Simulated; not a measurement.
Input (BHLYP/def2-TZVPD):

Input:
```yaml
crystal:
  periodic: [false, false, false]
  atoms:
    - {symbol: As, position_ang: [-0.01946706, -0.02930590, 0.05119338]}
    - {symbol: H, position_ang: [-0.57983965, 1.11526124, -0.82569952]}
    - {symbol: H, position_ang: [1.22225249, -0.14816670, -0.86368213]}
basis:
  gaussian:
    orbitals: def2-TZVPD
hamiltonian:
  xc: {name: BHLYP}
total_charge: -1
output: {forces: true}
```

Output:

```
Functional definition: BHLYP
integrals: 0.01 GiB planned
568 factors; their error is unknown
mean field: 0.16 GiB planned
mean field evaluation 1: about -60872.5127 eV, gradient 1.6e1 eV
mean field evaluation 2: about -60872.6344 eV, gradient 1.5e1 eV
mean field evaluation 4: about -60872.8081 eV, gradient 2.3e-1 eV
mean field evaluation 8: about -60873.2990 eV, gradient 8.3e-3 eV
mean field -60873.29905186 eV, -2237.0524787518 hartree, gradient 1.6e-5 eV, S^2 0.000000; 0 other end points of the search recorded, 0 dependent functions left out
the calculation of the forces begins
reference -60873.29918616 eV, -2237.0524836873 hartree; 18, 18 occupied and 54, 54 virtual orbitals, 568 factors
Total energy: -60873.29918616 eV, -2237.0524836873 hartree
Atom 0 at    -0.019467    -0.029306     0.051193 Å, force     0.123635     0.186121    -0.325129 eV/Å
Atom 1 at    -0.579840     1.115261    -0.825700 Å, force     0.055760    -0.175493     0.160086 eV/Å
Atom 2 at     1.222252    -0.148167    -0.863682 Å, force    -0.179396    -0.010628     0.165043 eV/Å
Dipole moment:    -0.023997    -0.036125     0.063105 e Å
```

Whether it binds its extra electron was not tested at this geometry.
